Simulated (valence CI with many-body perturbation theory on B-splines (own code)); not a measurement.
# E1 transitions of Rn73+

Level of theory: valence CI with perturbative core correlation (CI+MBPT): three valence electrons over a frozen Dirac-Fock core [Ne], a basis of 11 s, 11 p, 9 d, 7 f, 5 g, 2 h, 1 i functions for each j, with the one-electron correlation potential Σ1 (screened to all orders), the two-electron term Σ2, the three-electron term Σ3, Breit, model QED; selected single and double excitations, second order for the rest (own B-spline code, finite nucleus).

The last digits are not significant, and no measured levels were compared; by estimate large intervals hold to a few tenths of a per cent, small ones and those within an open d or f shell to about a per cent.

Lines 151 to 200 of 258 in falling wavelength, among levels below 183.66 Ry, chosen from the strongest by gf and those to the six lowest levels. Wavelengths and rates use the calculated energies. Electric multipoles are in the length gauge, E1 and E2 with the static RPA response of the core. Weak lines are less certain than strong ones. Lines between different terms over intervals too small for the method are left out, as are lines whose strength nearly cancels. The highest levels of a list are the least certain.

Levels are named by their leading jj configuration (3d3/2^4 stands for four electrons in 3d with j = 3/2), which in mixed levels can hold well under half, so a name can repeat and another be missing. Letters in brackets count levels of one name in rising energy.

```
λ vac (Å)                          Upper                       Lower   A (s⁻¹)  log gf  Branch %
    12.33  (3p1/2 3p3/2 3d3/2) J=5/2 [b]      (3s 3p1/2 3d3/2) J=5/2  2.14e+12   -0.53      19.8
    12.32             (3s 3d3/2^2) J=5/2  (3s 3p1/2 3d3/2) J=3/2 [b]  1.26e+13    0.24      64.1
    12.31          (3p1/2 3p3/2^2) J=3/2  (3s 3p1/2 3p3/2) J=3/2 [a]  4.25e+12   -0.41      37.9
    12.30     (3s 3p3/2 3d3/2) J=3/2 [a]      (3s 3p1/2 3p3/2) J=5/2  6.51e+11   -1.23       6.9
    12.28     (3s 3d3/2 3d5/2) J=5/2 [a]      (3s 3p1/2 3d5/2) J=7/2  1.16e+12   -0.80      15.7
    12.25     (3s 3d3/2 3d5/2) J=7/2 [a]      (3s 3p1/2 3d5/2) J=7/2  6.19e+12    0.05      63.7
    12.23  (3p1/2 3p3/2 3d3/2) J=3/2 [b]       (3p1/2^2 3p3/2) J=3/2  3.29e+12   -0.53      27.2
    12.21  (3p1/2 3p3/2 3d3/2) J=5/2 [b]       (3p1/2^2 3p3/2) J=3/2  3.58e+12   -0.32      33.2
    12.20     (3s 3p3/2 3d3/2) J=3/2 [b]      (3s 3p1/2 3p3/2) J=1/2  5.18e+12   -0.34      29.6
    12.19         (3s 3p3/2 3d3/2) J=7/2      (3s 3p1/2 3p3/2) J=5/2  5.98e+12    0.03      98.9
    12.19     (3s 3p3/2 3d3/2) J=5/2 [a]      (3s 3p1/2 3p3/2) J=5/2  8.06e+12    0.03      65.7
    12.16  (3p1/2 3p3/2 3d3/2) J=1/2 [b]       (3p1/2^2 3p3/2) J=3/2  4.51e+12   -0.70      48.0
    12.15  (3p1/2 3p3/2 3d5/2) J=3/2 [b]  (3s 3p1/2 3d5/2) J=5/2 [a]  1.53e+12   -0.87      23.7
    12.13     (3s 3d3/2 3d5/2) J=5/2 [b]      (3s 3p1/2 3d5/2) J=3/2  3.90e+12   -0.29      32.4
    12.09         (3s 3p1/2 3d3/2) J=1/2          (3s 3p1/2^2) J=1/2  8.39e+12   -0.43      99.4
    12.08          (3p1/2 3p3/2^2) J=1/2  (3s 3p1/2 3p3/2) J=3/2 [a]  3.27e+12   -0.84      37.7
    12.07     (3s 3d3/2 3d5/2) J=7/2 [b]  (3s 3p1/2 3d5/2) J=5/2 [b]  7.07e+12    0.09      82.2
    12.07     (3s 3d3/2 3d5/2) J=5/2 [b]  (3s 3p1/2 3d5/2) J=5/2 [b]  5.94e+12   -0.11      49.4
    12.06     (3s 3d3/2 3d5/2) J=5/2 [a]  (3s 3p1/2 3d5/2) J=5/2 [a]  4.89e+12   -0.19      66.0
    12.06          (3p1/2 3d3/2^2) J=1/2       (3p1/2^2 3d3/2) J=3/2  6.51e+12   -0.55      98.0
    12.05          (3p1/2 3d3/2^2) J=3/2       (3p1/2^2 3d3/2) J=3/2  1.25e+13    0.04      98.8
    12.04             (3s 3d3/2^2) J=1/2  (3s 3p1/2 3d3/2) J=3/2 [b]  1.07e+13   -0.33      54.9
    12.03     (3s 3d3/2 3d5/2) J=3/2 [b]      (3s 3p1/2 3d5/2) J=3/2  7.30e+12   -0.20      61.1
    12.03     (3s 3p3/2 3d3/2) J=3/2 [b]  (3s 3p1/2 3p3/2) J=3/2 [b]  8.06e+12   -0.16      46.2
    12.03         (3s 3d3/2 3d5/2) J=9/2      (3s 3p1/2 3d5/2) J=7/2  9.48e+12    0.31      93.7
    12.03     (3s 3d3/2 3d5/2) J=7/2 [a]  (3s 3p1/2 3d5/2) J=5/2 [a]  2.25e+12   -0.41      23.1
    12.03  (3p1/2 3p3/2 3d3/2) J=3/2 [b]  (3s 3p1/2 3d3/2) J=3/2 [a]  7.53e+12   -0.19      62.2
    12.03     (3s 3p3/2 3d3/2) J=3/2 [a]  (3s 3p1/2 3p3/2) J=3/2 [a]  8.38e+12   -0.14      88.5
    11.99     (3s 3p3/2 3d3/2) J=1/2 [a]  (3s 3p1/2 3p3/2) J=3/2 [a]  2.99e+12   -0.89      42.9
    11.98     (3s 3d3/2 3d5/2) J=3/2 [b]  (3s 3p1/2 3d5/2) J=5/2 [b]  3.51e+12   -0.52      29.3
    11.97     (3s 3d3/2 3d5/2) J=3/2 [a]  (3s 3p1/2 3d5/2) J=5/2 [a]  5.82e+12   -0.30      81.3
    11.95     (3s 3p1/2 3d3/2) J=3/2 [b]          (3s 3p1/2^2) J=1/2  1.40e+13    0.08      99.7
    11.95  (3p1/2 3p3/2 3d3/2) J=1/2 [b]  (3s 3p1/2 3d3/2) J=3/2 [a]  1.84e+12   -1.10      19.6
    11.94     (3s 3p3/2 3d3/2) J=1/2 [b]      (3s 3p1/2 3p3/2) J=1/2  9.24e+12   -0.40      41.4
    11.93     (3s 3d3/2 3d5/2) J=7/2 [b]      (3s 3p1/2 3d5/2) J=7/2  5.45e+11   -1.03       6.3
    11.93     (3s 3d3/2 3d5/2) J=5/2 [b]      (3s 3p1/2 3d5/2) J=7/2  6.70e+11   -1.07       5.6
    11.93             (3s^2 3d3/2) J=3/2          (3s^2 3p1/2) J=1/2  1.46e+13    0.10     100.0
    11.92     (3s 3p3/2 3d3/2) J=5/2 [a]  (3s 3p1/2 3p3/2) J=3/2 [a]  2.13e+12   -0.57      17.3
    11.91         (3s 3d3/2 3d5/2) J=1/2      (3s 3p1/2 3d5/2) J=3/2  1.22e+13   -0.28      91.7
    11.91             (3s 3d3/2^2) J=1/2      (3s 3p1/2 3d3/2) J=1/2  8.69e+12   -0.43      44.7
    11.88             (3s 3d3/2^2) J=3/2       (3p1/2^2 3p3/2) J=3/2  6.69e+12   -0.25      40.1
    11.88     (3s 3p3/2 3d3/2) J=5/2 [b]  (3s 3p1/2 3p3/2) J=3/2 [b]  2.08e+12   -0.58      10.2
    11.79             (3s 3d3/2^2) J=5/2      (3s 3p1/2 3d3/2) J=5/2  6.49e+12   -0.09      32.9
    11.78     (3s 3p3/2 3d3/2) J=1/2 [b]  (3s 3p1/2 3p3/2) J=3/2 [b]  8.56e+10   -2.45       0.4
    11.77     (3s 3p3/2 3d3/2) J=3/2 [b]      (3s 3p1/2 3p3/2) J=5/2  5.94e+08   -4.31       0.0
    11.72     (3s 3d3/2 3d5/2) J=5/2 [b]  (3s 3p1/2 3d5/2) J=5/2 [a]  7.68e+11   -1.02       6.4
    11.69             (3s 3d3/2^2) J=3/2  (3s 3p1/2 3d3/2) J=3/2 [a]  1.44e+12   -0.93       8.7
    11.63     (3s 3p3/2 3d3/2) J=5/2 [b]      (3s 3p1/2 3p3/2) J=5/2  1.39e+12   -0.77       6.9
    11.52     (3s 3p3/2 3d3/2) J=3/2 [b]  (3s 3p1/2 3p3/2) J=3/2 [a]  2.31e+11   -1.74       1.3
    11.38     (3s 3p3/2 3d3/2) J=5/2 [b]  (3s 3p1/2 3p3/2) J=3/2 [a]  6.20e+10   -2.14       0.3
```

The run behind this took 94 s on one thread of Arm Neoverse V1. The host was shared, so the time is rough.
